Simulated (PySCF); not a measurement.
Order these species by their calculated properties.

Each SMILES stands for a single optimised conformer of the isolated species, non-relativistic unless stated. Electronic properties by PySCF.

Dipoles, sizes and rotational constants follow the conformer. The torsions of the flexible species, by atom-mapped SMILES:
- `[F:1][CH:2]([F:3])[O:4][C@@H:5]1[O:6][C@@H:7]1[CH:8]([Cl:9])[Cl:10]`: F1–C2–O4–C5 169°, C2–O4–C5–O6 -71°, O6–C7–C8–Cl9 85°
- `[CH2:1]=[C:2]=[CH:3][C:4]([F:5])([F:6])[C:7]([F:8])([F:9])[F:10]`: C2–C3–C4–F5 156°, C3–C4–C7–F8 -179°
- `[CH3:1][O:2][C@@H:3]1[C@@H:4]([SiH3:5])[C@@H:6]1[CH2:7][Cl:8]`: C1–O2–C3–C4 -83°, C4–C6–C7–Cl8 77°
- `[CH2:1]=[N:2]/[CH:3]=[C:4]1\[CH:5]=[CH:6][C:7]1=[CH2:8]`: C1–N2–C3–C4 180°
- `[CH3:1][CH:2]([CH3:3])[P@@:4]([CH3:5])(=[S:6])[C:7]([F:8])([F:9])[F:10]`: C1–C2–P4–C5 -70°, C2–P4–C7–F8 162°
- `[CH:1]#[C:2][CH2:3][P@@:4](=[S:5])([CH:6]=[CH2:7])[C:8]([F:9])([F:10])[F:11]`: C2–C3–P4–S5 -68°, C3–P4–C6–C7 -132°, C3–P4–C8–F9 61°
- `[CH3:1][Si:2]([CH3:3])([CH3:4])[CH2:5][F:6]`: C1–Si2–C5–F6 -60°
- `[OH:1][C:2]([F:3])[F:4]`: H–O1–C2–F3 26°
- `[O:1]=[C:2]([O-:3])[c:4]1[cH:5][cH:6][cH:7][cH:8][c:9]1[Cl:10]`: O1–C2–C4–C5 180°
- `[CH3:1][C:2](=[O:3])[CH2:4][P@@H+:5]([CH3:6])[CH2:7][SiH3:8]`: C1–C2–C4–P5 180°, C2–C4–P5–C6 170°, C4–P5–C7–Si8 141°

The conformers of `[SiH3]C[PH+]1CCOCC1` aren't listed.

(1) Rank by HOMO energy, highest first (PBE0/pcSseg-1 at GFN2-xTB geometries).
A. `FC(F)O[C@@H]1O[C@@H]1C(Cl)Cl`
B. `C1COCC[PH+]1C[SiH3]`
C. `C=C=CC(F)(F)C(F)(F)F`
D. `C#CC[P@@](=S)(C=C)C(F)(F)F`
E. `CC(C)[P@@](C)(=S)C(F)(F)F`
F. `CO[C@@H]1[C@@H]([SiH3])[C@@H]1CCl`
G. `C[Si](C)(C)CF`
H. `C=N/C=C1\C=CC1=C`

(2) Give the two extremes of that set in hartree.

(3) Rank by dipole moment, highest first (PBE0/pcSseg-1 at GFN2-xTB geometries).
A. `C=N/C=C1\C=CC1=C`
B. `FC[Si](C)(C)C`
C. `CO[C@@H]1[C@@H]([SiH3])[C@@H]1CCl`
D. `FC(F)O[C@@H]1O[C@@H]1C(Cl)Cl`
E. `CC(C)[P@@](C)(=S)C(F)(F)F`
F. `C#CC[P@@](=S)(C=C)C(F)(F)F`

(4) Rank by smallest rotational constant, highest first (GFN2-xTB).
A. `O[C](F)F` [radical]
B. `O=C([O-])c1ccccc1Cl`
C. `FC(F)O[C@@H]1O[C@@H]1C(Cl)Cl`
D. `CO[C@@H]1[C@@H]([SiH3])[C@@H]1CCl`
E. `C=N/C=C1\C=CC1=C`
F. `C=C=CC(F)(F)C(F)(F)F`

(5) By how much do the two ends of that ranking differ?

(6) Rank by HOMO–LUMO gap, lowest first (PBE0/pcSseg-1 at GFN2-xTB geometries).
A. `C[Si](C)(C)CF`
B. `C(F)(F)(C(C=C=C)(F)F)F`
C. `CC(=O)C[P@@H+](C)C[SiH3]`
D. `C(F)([P@](C(C)C)(C)=S)(F)F`
E. `[SiH3]C[PH+]1CCOCC1`
F. `C=N/C=C1\C=CC1=C`

Answers

(1) H (-6.56 eV), E (-6.96 eV), D (-7.19 eV), F (-7.50 eV), G (-7.93 eV), C (-8.59 eV), A (-8.98 eV), B (-12.33 eV).

(2) `[SiH3]C[PH+]1CCOCC1`: -0.453 Eh; `C=N/C=C1\C=CC1=C`: -0.241 Eh.

(3) E (4.21 D), F (3.78 D), C (2.78 D), B (1.94 D), D (1.67 D), A (0.69 D).

(4) A (5.465 GHz), E (1.009 GHz), F (0.936 GHz), B (0.676 GHz), D (0.619 GHz), C (0.431 GHz).

(5) By 5.034 GHz, between `O[C](F)F` [doublet state] and `FC(F)O[C@@H]1O[C@@H]1C(Cl)Cl`.

(6) F (5.08 eV), C (7.14 eV), D (7.49 eV), B (7.82 eV), E (8.63 eV), A (9.05 eV).

Run times: 11 timed runs behind this (inputs of 5 to 22 atoms) took 15 s to 2.4 min of wall time each (median 34 s), on one thread of Arm Neoverse V1 or Arm Neoverse V2 (where recorded). Some hosts were shared with other jobs, which can slow a run.
